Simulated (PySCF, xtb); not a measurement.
Si(GeH3)(H)2(OMe) (CH8GeOSi), SMILES CO[SiH2][GeH3]. Other conformers were not sampled.

Harmonic wavenumbers (cm⁻¹) from GFN2-xTB (xtb) at its own minimum, in rising order: 48, 87, 112, 147, 268, 343, 352, 399, 490, 618, 712, 745, 788, 855, 899, 901, 1131, 1135, 1166, 1420, 1477, 1485, 1917, 1993, 2036, 2183, 2326, 2908, 2953, 2991.

**Question.** What does PBE0-D3(BJ)/def2-SVP in PySCF give at its own minimum? (Estimate from the structure and the level; the computed values follow.)

**Answer.** 55, 87, 101, 151, 233, 344, 352, 468, 583, 748, 768, 780, 867, 886, 897, 932, 1176, 1181, 1223, 1472, 1476, 1480, 2140, 2146, 2152, 2194, 2259, 3006, 3081, 3141. Paired by order, the mean absolute difference is 58 cm⁻¹ and the zero-point energies are 49.9 and 52.0 kcal/mol.
